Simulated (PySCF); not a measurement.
# Computed properties of B2(mu-H)2(H)4 (B₂H₆), SMILES B.B (of the two monomers; the molecule is their bridged dimer), neutral, multiplicity 1

B2(mu-H)2(H)4 (B2H6), SMILES B.B (of the two monomers; the molecule is their bridged dimer), neutral, multiplicity 1. Coordinates come from a B3LYP-D3(BJ)/def2-TZVP optimisation. The isomer is the one that the SMILES or the coordinates give; other isomers of the formula were not compared. The values are those of a single conformer. All values are computed for the isolated molecule unless a solvent is named; none is compared with measurement here.

**Structure.** The optimised structure has D2h symmetry. All 18 harmonic modes at B3LYP-D3(BJ)/def2-TZVP (PySCF) are real, so it is a minimum.

**Vibrations.** The strongest infrared lines (harmonic, unscaled, degenerate partners summed) lie at 1720 cm⁻¹ (459 km/mol, H 94 %), 2714 cm⁻¹ (175 km/mol, H 88 %, B 12 %), 2608 cm⁻¹ (145 km/mol, H 96 %). The softest mode is at 359 cm⁻¹ and the zero-point energy is 39.5 kcal/mol.

**Electronic structure.** M06-2X/def2-TZVPD (PySCF) places the frontier levels at -10.55 and -0.01 eV, a gap of 10.54 eV, and gives a dipole moment of 0.00 D and a mean polarisability of 33.1 bohr³. PBE/def2-TZVPD (PySCF) at the same geometry gives -7.84 and -1.99 eV, so its gap is 4.69 eV narrower. An orbital gap is neither the optical nor the fundamental gap.

**Excitations.** TDDFT-M06-2X/def2-TZVPD (PySCF) has S1 at 6.75 eV (184 nm, f = 0.000, dark); the most intense of the 10 singlets computed lies at 9.88 eV (f = 0.34). T1 (TDA) is at 6.46 eV. TDDFT-PBE/def2-TZVPD (PySCF) puts S1 at 5.99 eV. No vertical singlet excitation falls in the visible range (under 3.1 eV).

**NMR.** GIAO shifts at B3LYP/pcSseg-2 (PySCF) (non-relativistic, atoms alike by connectivity averaged): ¹H from -0.8 to 4.4 ppm against TMS; ¹¹B at 7.5 ppm against BF3.
